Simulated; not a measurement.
Problem. Numerical settings for neutral seaborgium, [Rn] 5f14 6d4 7s2. All-electron calculation, scalar-relativistic Kohn-Sham, PBE, spin-polarised, spherical densities, finite nucleus; open shells are filled with parallel spins first (spin-orbit coupling, left out, can overturn this in heavy ions); Fermi nuclear charge, rms radius 5.97 fm (estimated from 0.836 A^(1/3) + 0.57 fm). Program: a radial shooting solver on a logarithmic mesh with Libxc functionals. The defaults (mesh step 0.008 in ln r, mesh end at 40 bohr or more with all orbitals vanishing there, Anderson mixing 0.5 over 9 steps, residual threshold near 1e-9 with the energy settled to 1e-9 hartree or 1e-11 of itself, here a cap of 80 iterations) give E = -40454.472 hartree and 6d at -4.385 eV in 15 iterations. Times are rough (one thread of a shared host). One setting is changed at a time: mesh step in ln r 0.08; mesh step in ln r 0.012; mesh step in ln r 0.005; mesh end (bohr) 8; mesh end (bohr) 400; residual threshold 0.01; residual threshold 1e-05; mixing 0.01; linear mixing, mixing 0.05; linear mixing, mixing 0.8; mixing history 3; iteration cap 3. Which runs fail to converge, and which converge to a wrong energy?

Solution. Not converged within the cap: mesh step in ln r 0.08; mixing 0.01; linear mixing, mixing 0.05; linear mixing, mixing 0.8; iteration cap 3. Settings that end as converged yet miss the energy by more than 1 mhartree: mesh end (bohr) 8 (+0.00398 hartree).

Time and hardware: 13 timed runs behind this (5 unconverged or failed) lasted 0.03 to 4 s of wall time each (median 0.41 s), on one thread of Arm Neoverse V1. The machines were shared with other jobs, which can slow a run.
